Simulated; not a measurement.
Species: Ra. Configuration: [Rn] 7s2.

Calculated with a radial shooting solver on a logarithmic mesh with Libxc functionals: scalar-relativistic Kohn-Sham, r2SCAN, spin-unpolarised, spherical densities, finite nucleus; meta-GGA in the generalised Kohn-Sham scheme; Fermi nuclear charge, rms radius 5.7211 fm; hard spherical wall at 3 bohr.

Energy parts (hartree):
| part | energy |
|---|---|
| total | -24959.6418 |
| kinetic | 28858.2629 |
| electron-nucleus | -62875.5478 |
| Hartree | 9496.0171 |
| exchange-correlation | -438.3739 |

Orbitals (lengths in bohr, moments of r in powers of bohr; r(max) is where P^2 peaks; r(90%) holds 90 % of the orbital's charge):
\begin{tabular}{lrrrrr}
orbital & occ. & eigenvalue (hartree) & r(max) & <r^2> & r(90%) \\ \hline
1s & 2 & -3829.592 & 0.008783 & 0.0002964 & 0.0269 \\
2s & 2 & -704.1155 & 0.05164 & 0.004452 & 0.0954 \\
2p & 6 & -593.2482 & 0.04364 & 0.003897 & 0.0922 \\
3s & 2 & -174.2960 & 0.1458 & 0.02849 & 0.232 \\
3p & 6 & -143.0282 & 0.1475 & 0.03010 & 0.241 \\
3d & 10 & -113.9036 & 0.1205 & 0.02504 & 0.226 \\
4s & 2 & -42.20409 & 0.3259 & 0.1334 & 0.492 \\
4p & 6 & -31.93654 & 0.3461 & 0.1541 & 0.532 \\
4d & 10 & -20.89435 & 0.3502 & 0.1701 & 0.569 \\
4f & 14 & -8.97930 & 0.3089 & 0.1780 & 0.607 \\
5s & 2 & -7.97496 & 0.6905 & 0.6058 & 1.04 \\
5p & 6 & -4.93387 & 0.7670 & 0.7786 & 1.19 \\
5d & 10 & -1.59251 & 0.8875 & 1.180 & 1.50 \\
6s & 2 & -0.45396 & 1.548 & 2.840 & 2.22 \\
6p & 6 & 0.32618 & 1.792 & 3.377 & 2.37 \\
6d & 0 & 1.41339 & 2.056 & 3.833 & 2.48 \\
7s & 2 & 2.44830 & 2.337 & 3.879 & 2.59 \\
7p & 0 & 3.39957 & 2.407 & 3.766 & 2.61 \\
\end{tabular}

The highest occupied level is 7s at 66.622 eV. The configuration is held as typed, so some empty levels lie below it. The pressure on the wall is 2550 GPa. The density falls to 0.001 e/bohr^3 at r = 2.93 bohr. Summed over all electrons, <r^2> = 57.29 bohr^2, which gives a Langevin (diamagnetic) susceptibility term of -45.4 x 10^-6 cm^3/mol.

Time and hardware: the run behind this took 0.14 s on one thread (processor not recorded).
